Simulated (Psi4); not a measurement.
hydrogen cyanide (CHN), singlet, geometry from GFN2-xTB.

Input for Psi4:
```
memory 2 GB

molecule mol {
0 1
C    -0.000000   -0.000000   -0.493219
N     0.000000    0.000000    0.644429
H    -0.000000   -0.000000   -1.551687
}

set {
  basis cc-pvdz
  reference rhf
}

energy('dlpno-mp2')
print_variables()
```

Q: What MP2 correlation energy does Psi4 with DLPNO-MP2/cc-pVDZ give?

A: -0.2853 Eh

Q: Give the nuclear repulsion energy at the level DLPNO-MP2/cc-pVDZ.

A: 24.2227 Eh

Q: What is the computed total energy (DLPNO-MP2/cc-pVDZ)?

A: -93.1692 Eh

Q: Predict the number of basis functions from DLPNO-MP2/cc-pVDZ.

A: 33
